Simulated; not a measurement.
Species: Fl. Configuration: [Rn] 5f14 6d10 7s2 7p2 (a chosen configuration; the ground configuration is not known). All-electron calculation, scalar-relativistic Kohn-Sham, exchange-only PBE, spin-polarised, spherical densities, point nucleus; open shells are filled with parallel spins first (spin-orbit coupling, left out, can overturn this in heavy ions). Program: a radial shooting solver on a logarithmic mesh with Libxc functionals.

Unscreened Slater integrals over Kohn-Sham orbitals (hartree). They are taken over the spin-up orbitals.

integral,value
"F0(7p,7p)",0.24460
"F2(7p,7p)",0.12836
"F0(7p,7s)",0.29454
"G1(7p,7s)",0.12689
"F0(7p,6d)",0.30852
"F2(7p,6d)",0.093820
"G1(7p,6d)",0.042340
"G3(7p,6d)",0.032547
"F0(7p,6p)",0.31703
"F2(7p,6p)",0.062544
"G0(7p,6p)",0.0084802
"G2(7p,6p)",0.011756
"F0(7s,7s)",0.41440
"F0(7s,6d)",0.46935
"G2(7s,6d)",0.16222
"F0(7s,6p)",0.50352
"G1(7s,6p)",0.060993
"F0(6d,6d)",0.57992
"F2(6d,6d)",0.30782
"F4(6d,6d)",0.20658
"F0(6d,6p)",0.66403
"F2(6d,6p)",0.32793
"G1(6d,6p)",0.36944
"G3(6d,6p)",0.23343
"F0(6p,6p)",0.81232
"F2(6p,6p)",0.44547

Derived for the open shells (J is the average intra-shell exchange parameter used in DFT+U). 7p: J = F2/5 = 0.02567 hartree.

Time and hardware: the calculation behind this took 0.63 s of wall time on one thread (processor not recorded).
